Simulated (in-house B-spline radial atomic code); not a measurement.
Radial electron density of Si-, [Ne] 3s2 3p3. Method: non-relativistic Hartree-Fock, spin-polarised, averaged over the determinants with the given up and down occupations, point nucleus. Calculated with a B-spline radial code for spherical atoms.

Columns: r (bohr), 4πr²n(r) (electrons per bohr), bar.

```
 0.00449   0.3943 #
 0.00544   0.5637 ##
 0.00659    0.801 ##
 0.00797    1.127 ###
 0.00965    1.577 ####
  0.0117    2.189 ######
  0.0141    2.973 ########
  0.0171    4.022 ###########
  0.0207    5.332 ###############
  0.0251    6.936 ###################
  0.0304    8.783 ########################
  0.0368    10.78 ##############################
  0.0445    12.75 ####################################
  0.0539    14.46 ########################################
  0.0652    15.57 ###########################################
  0.0789     15.8 ############################################
  0.0955    15.03 ##########################################
   0.116    13.39 #####################################
    0.14    11.48 ################################
   0.169    10.02 ############################
   0.205    9.667 ###########################
   0.248    10.68 ##############################
   0.301    12.55 ###################################
   0.364     14.1 #######################################
   0.441    14.25 ########################################
   0.533    12.52 ###################################
   0.645    9.343 ##########################
   0.781    5.849 ################
   0.946    3.187 #########
    1.14    1.887 #####
    1.39    1.631 #####
    1.68    1.824 #####
    2.03    1.923 #####
    2.46    1.732 #####
    2.98    1.326 ####
     3.6   0.8784 ##
    4.36   0.5028 #
    5.28   0.2506 #
    6.39   0.1083 
    7.74  0.03956 
    9.36    0.012 
    11.3  0.00292
```

On this grid the curve has 3 maxima, near 0.0789, 0.441, 2.03 bohr.

The 3s down radial function P(r) = rR(r), positive near the nucleus:

```csv
r (bohr),P
0.00143,0.009495
0.00209,0.01375
0.00307,0.01992
0.00449,0.02855
0.00659,0.04067
0.00965,0.057
0.0141,0.07808
0.0207,0.104
0.0304,0.1317
0.0445,0.1538
0.0652,0.1566
0.0955,0.1194
0.14,0.02286
0.205,-0.1271
0.301,-0.2714
0.441,-0.2915
0.645,-0.09304
0.946,0.2881
1.39,0.6344
2.03,0.6975
2.98,0.4817
4.36,0.2171
6.39,0.06062
9.36,0.009115
```

Cost: the run behind this took 0.36 s on one thread (processor not recorded).
